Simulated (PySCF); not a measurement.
Compound: C₃H₁₀GaNO₂Si₂.
Structure used (PBE0-D3(BJ)/def2-SVP), in Å, numbered top down from 1:
```xyz
19
C3H10GaNO2Si2 angstrom
Si    -2.7729   -1.4738   -0.1207
N     -1.3643   -0.4572    0.0220
Si    -1.4355    1.2293   -0.4133
Ga     0.2254   -1.1486    0.7024
O      0.9596    0.2684    1.8214
C      1.9708    0.9820    1.5527
C      2.7730    0.8981    0.4135
C      2.5304   -0.0216   -0.6109
O      1.6077   -0.8850   -0.6510
H     -3.8906   -1.0297    0.7747
H     -3.3068   -1.4755   -1.5202
H     -2.4001   -2.8724    0.2545
H     -2.2974    1.4176   -1.6235
H     -0.0587    1.7290   -0.7232
H     -1.9962    2.0942    0.6741
H      0.3732   -2.5462    1.3544
H      2.2241    1.7458    2.3096
H      3.6135    1.5841    0.3131
H      3.2049   -0.0093   -1.4858
```

Computed, not measured: PySCF, PBE0-D3(BJ)/def2-SVP geometry optimisation, gas phase.

(1) Which atoms are bound to Ga4, and at what distances?

(2) List the angles at Ga4.

(3) Describe the arrangement about Ga4 in numbers.

(4) What are the other bond lengths?

(5) Give some angles away from the centre.

(6) What are the rotational constants (commonest isotopes, rigid rotor)?

## Answers

(1) 4 atoms: H16 1.549 Å, N2 1.862 Å, O5 1.949 Å, O9 1.952 Å. The nearest atom not counted as bound is C8, at 2.88 Å (others tie with it).

(2) 
```
     angle  degrees  distance of the outer atoms (Å)
N2–Ga4–H16    124.8                             3.03
O5–Ga4–H16    112.2                             2.91
O9–Ga4–H16    110.2                             2.88
 N2–Ga4–O9    107.5                             3.08
 N2–Ga4–O5    105.2                             3.03
 O5–Ga4–O9     91.9                             2.80
```

(3) Angles from 91.9° to 124.8°; τ4 = (360° − α − β)/141° = 0.87 with α and β the two widest (0 for a square, 1 for a tetrahedron).

(4) Si1–N2, N2–Si3 1.743 Å; O5–C6, C8=O9 1.265 Å; C6=C7, C7–C8 1.397 Å. (A selection.)

(5) Si1–N2–Si3 120.7°, Si1–N2–Ga4 120.2°, Ga4–O5–C6 126.1°, O5–C6–C7 126.7°, C6–C7–C8 122.5°.

(6) A = 1551, B = 635.5, C = 563.7 MHz: an asymmetric top.

Point group: C1 (no symmetry element, even within 0.4 Å). Charge 0, singlet. Whether it is a minimum is left open (no frequencies).

The run took 5.5 min on one thread, Arm Neoverse V1 (aarch64), shared host, and the process peaked at 1.1 GiB of memory. This is the geometry optimisation.

One conformer stands for the species.
